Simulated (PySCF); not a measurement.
**Question.** Give a GFN2-xTB geometry of `C#C/C(C#N)=C\CC(=C)C`.

**Answer.** 
```
atom  x, y, z in Å
C1     2.5670    0.1190    2.0372
C2     2.1981    0.2971    0.9089
C3     1.7860    0.5465   -0.4251
C4     2.5579    1.5172   -1.1129
N5     3.1817    2.3041   -1.6651
C6     0.7532   -0.0682   -1.0263
C7    -0.1228   -1.0761   -0.3649
C8    -1.4995   -0.4790   -0.1676
C9    -2.5028   -0.7546   -0.9835
C10   -1.6188    0.4558    0.9945
H11    2.8824   -0.0498    3.0233
H12    0.5004    0.1986   -2.0437
H13   -0.1984   -1.9580   -1.0052
H14    0.3008   -1.3640    0.5997
H15   -2.3960   -1.4326   -1.8136
H16   -3.4777   -0.3176   -0.8499
H17   -0.8606    1.2360    0.9359
H18   -1.4599   -0.0855    1.9275
H19   -2.6008    0.9204    1.0233
```

Any rigid rotation of these coordinates is as good. Atoms count from 1 in this order. Of the pairs four or more bonds apart, C2···H14 is among the closest relative to their van der Waals radii: 2.54 Å, 88 % of the sum of Bondi's values. The 8 C–C bonds span 1.200 Å (C1≡C2, drawn triple) to 1.513 Å (C7–C8, drawn single), a spread of 0.313 Å.

Bonds between heavy atoms (Å): C1≡C2 1.200, C2–C3 1.418, C3–C4 1.418, C4≡N5 1.146, C3=C6 1.344, C6–C7 1.490, C7–C8 1.513, C8=C9 1.322, C8–C10 1.496.

Structure optimised with GFN2-xTB, isolated species.

Point group: C1 (no symmetry element, even within 0.4 Å). No frequency check. The numbers are those of one conformer (C3–C6–C7–C8 111°, C6–C7–C8–C9 100°).

The numbers are calculated, not measured.

The PBE0/pcSseg-1 NMR shielding run behind this (19 atoms in its input) took 36 s of wall time on one thread (processor not recorded).
